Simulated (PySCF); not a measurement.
Ga2(mu-NH2)2(F)4 (F4Ga2H4N2), SMILES [NH2][Ga]([F])[F].[NH2][Ga]([F])[F] (of the two monomers; the molecule is their bridged dimer), neutral, multiplicity 1.

Geometry optimised at B3LYP-D3(BJ)/def2-SVP. The isomer is the one that the SMILES or the coordinates give; other isomers of the formula were not compared. One conformer was computed; it need not be the lowest.

These are PySCF with TDA-LC-ωPBE/def2-SVPD values and carry that method's errors.

Vertical excitations. Gas-phase values at a fixed geometry. State labels are in the subgroup D2h.

```csv
state,symmetry,energy (eV),λ (nm),f,main pairs
S1,B2g,8.28,150,0.000,HOMO→LUMO 76 %
S2,B1u,8.86,140,0.523,HOMO−1→LUMO 75 %
S3,B3g,9.15,136,0.000,"HOMO−2→LUMO 53 %, HOMO−3→LUMO+1 15 %, HOMO−3→LUMO+8 8 %"
S4,B2u,9.18,135,0.069,"HOMO−3→LUMO 53 %, HOMO−2→LUMO+1 15 %, HOMO−2→LUMO+8 8 %"
S5,Au,9.19,135,0.000,"HOMO−6→LUMO 50 %, HOMO−5→LUMO+1 16 %, HOMO−5→LUMO+8 9 %, HOMO−6→LUMO+3 9 %"
S6,B1g,9.20,135,0.000,"HOMO−5→LUMO 53 %, HOMO−6→LUMO+1 16 %, HOMO−6→LUMO+8 9 %, HOMO−5→LUMO+3 9 %"
T1,B2g,7.83,158,0,HOMO→LUMO 69 %
T2,B1u,8.08,153,0,"HOMO−1→LUMO 62 %, HOMO→LUMO+2 12 %"
```
Triplets are in the Tamm–Dancoff approximation.
